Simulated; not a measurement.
Candidate structures and what became of them. BH3N, drawn as B[NH]. Multiplicity 2 throughout.

Start A:

```xyz
5

B     -0.4158     0.1528     0.0984
N      0.8457    -0.1826     0.0639
H     -1.2857    -0.6421     0.0614
H     -0.7645     1.2862     0.1658
H      1.6203    -0.6144    -0.3893
```
Charge 0, spin multiplicity 2.

Level of theory: frozen-core CCSD(T)/def2-TZVP, unrestricted.

|  | start | first stationary point | final structure | point group; torsions H3-B1-N2-H5 (°) | ΔE (kcal/mol) |
|---|---|---|---|---|---|
| A | torsions set: H3-B1-N2-H5 = 60 deg | minimum | same bonds | Cs; 0 | 0.0 |
| B | reference geometry (rough xTB geometry) | minimum | same bonds | Cs; 180 | 0.0 |
| C | torsions set: H3-B1-N2-H5 = 180 deg | minimum | same bonds | Cs; -180 | 0.0 |
| D | torsions set: H3-B1-N2-H5 = 0 deg | minimum | same bonds | Cs; 0 | 0.0 |
| E | torsions set: H3-B1-N2-H5 = -60 deg | minimum | same bonds | Cs; 0 | 0.0 |
| F | torsions set: H3-B1-N2-H5 = 120 deg | minimum | same bonds | Cs; 180 | 0.0 |
| G | flat 2D drawing taken as the geometry | minimum | same bonds | Cs; 180 | 0.0 |
| H | torsions set: H3-B1-N2-H5 = 90 deg | minimum | same bonds | Cs; -179 | 0.0 |

ΔE is the electronic energy of the final structure above the lowest one found. Bonds are judged by distance (1.2 times the sum of covalent radii, 1.32 for bridging hydrogen, 1.5 where pieces are held stiffly; atoms across a flat four-ring of two O, N, S or halogen bridges, and doubly bridged s-block atoms, are not joined). An optimiser finds the nearest stationary point, so a lower structure may exist.
